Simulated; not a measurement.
Isolated molecules relaxed with PBE0-D4/def2-TZVP; ΔE leaves out vibrations. CBS: MP2 limit from def2 TZ/QZ plus the TZ coupled-cluster correction, frozen cores. DFT in def2-TZVPP. Scalar relativity is left out up to krypton. Each species was taken in one conformer, which may not be the lowest.

`CS[SiH2]O[SiH3]` + `Cl[BH][ZnH]` → `CS[SiH2]BCl` + `[SiH3][O][ZnH]`  (redistribution)

`CS[SiH2]O[SiH3]`:

Cartesian coordinates in Å:
```
C -1.959 0.585 0.790
S -1.689 -0.833 -0.315
Si 0.209 -1.471 0.374
O 1.395 -0.393 0.043
Si 1.779 0.715 -1.105
H -2.973 0.938 0.609
H -1.869 0.286 1.835
H -1.260 1.392 0.571
H 0.464 -2.755 -0.320
H 0.191 -1.631 1.848
H 0.812 1.843 -1.071
H 1.763 0.102 -2.458
H 3.139 1.222 -0.801
```

`Cl[BH][ZnH]`:

```xyz
5

Cl   -0.388   -1.255   -1.766
B    -0.541    0.071   -0.630
Zn    0.695    0.143    1.043
H    -1.390    0.859   -0.935
H     1.625    0.183    2.288
```

`CS[SiH2]BCl`:

```xyz
11

C     0.451    0.213   -1.861
S    -1.102   -0.498   -1.242
Si   -0.521   -0.921    0.760
B    -0.099    0.694    1.897
Cl   -0.241    2.312    1.281
H     0.292    0.441   -2.915
H     0.700    1.134   -1.336
H     1.269   -0.503   -1.776
H     0.668   -1.825    0.784
H    -1.671   -1.642    1.374
H     0.254    0.596    3.035
```

`[SiH3][O][ZnH]`:

Cartesian coordinates in Å:
```
Si -1.143 -0.019 -0.128
O 0.445 -0.220 -0.359
Zn 2.125 -0.020 0.138
H -1.565 -0.483 1.226
H -1.905 -0.798 -1.143
H -1.535 1.415 -0.253
H 3.578 0.125 0.519
```

```
             level  ΔE (eV)
           PBE0-D4     0.37
           ωB97M-V     0.46
            r2SCAN     0.35
     HF/def2-TZVPP     0.46
CCSD(T)/def2-TZVPP     0.36
    MP2/def2-QZVPP     0.37
      HF/CBS(def2)     0.44
     MP2/CBS(def2)     0.37
```

Problem. What does CCSD(T)/CBS give? (Best estimate.)

Solution. The program gave: +0.37 eV. The listed levels differ from it by 0.00, 0.09, -0.02, 0.09, -0.01, 0.00, 0.07, 0.00 eV.

Largest T1 diagnostic among the species: 0.016.

In def2-TZVPP, CCSD(T) changes the Hartree–Fock value by −0.10 eV (the triples alone add −0.01 eV) and MP2 changes it by −0.09 eV. From PBE to PBE0 (25 % exact exchange), in def2-TZVPP and without D4, ΔE moves by +0.04 eV.

CCSD(T)/CBS has its own doubt, a few kJ/mol, so smaller differences from it don't rank the levels.

Wall-clock times of runs on species here (5 to 13 atoms): PBE0-D4/def2-TZVPP single point (4 runs), 1.2 to 4.9 s each on 2 to 4 threads; B97M-V/def2-TZVPP single point (2 runs), 2.9 to 8.5 s each on 2 to 4 threads; wB97M-V/def2-TZVPP single point (4 runs), 3.9 to 17 s each on 2 to 4 threads; PBE0-D4/def2-TZVP vibrational analysis (2 runs), 38 to 56 s each on 2 to 4 threads; PBE0-D4/def2-TZVP relaxation (4 runs), 13 s to 3.6 min each on 2 to 4 threads; CCSD(T)/def2-TZVPP single point (2 runs), 3 to 5.3 min each on 4 threads. The processor was Arm Neoverse V1 (where recorded). Some hosts were shared, and the program was a development build.
